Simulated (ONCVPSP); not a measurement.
**Cutoff test, Li, ONCV**

ONCVPSP 4.0.1 input, shortened (lines: element, Z, core and valence counts, functional; n l f; lmax; l rc ep ncon nbas qcut; lloc lpopt rc5 dvloc0; l nproj debl; icmod fcfact rcfact), LDA (Perdew-Wang 92), scalar-relativistic:

```
  Li 3.00    1    1  -001012      upf
    1    0    2.00
    2    0    1.00
    2
    0    2.70    0.00    4    7    1.90
    1    2.65    0.04    4    7    3.10
    2    2.90    0.07    5    9    3.50
    1    5    2.65    0.00
    0    3    2.40
    1    0    3.20
    2    1    1.70
    0    0.00    0.00
```

In the p channel the program set the typed energies aside and used 0.050 Ha.

For each optimised wave give the share of its norm inside rc, the residual kinetic energy above qcut (Ha) and the cutoffs (Ha) for errors of 10, 1, 0.1 and 0.01 mHa per electron.

```
         wave  norm inside rc  residual KE  10 mHa  1 mHa  0.1 mHa  0.01 mHa
           2s           0.249      1.3e-03     0.3    2.0     11.8      16.0
s projector 2           0.188      3.7e-01     5.8   18.1     22.6      26.4
s projector 3           0.157      1.2e+00    10.2   14.1     23.9      34.5
p projector 1           0.461      3.1e-04     2.1    3.9      8.7      19.2
d projector 1           0.017      2.3e-07     0.3    0.7      1.5       3.1
```

The occupied waves need 2.0 Ha and 12 Ha for 1 and 0.1 mHa. The cutoffs count occupied waves only; projector 2 of the s channel, the hardest unoccupied one, needs 18 Ha at the loose tolerance. 1 of 2 tests not solved or not reliable.

Time and hardware: the ONCVPSP run behind this took 1.9 s of wall time on one thread (processor not recorded).
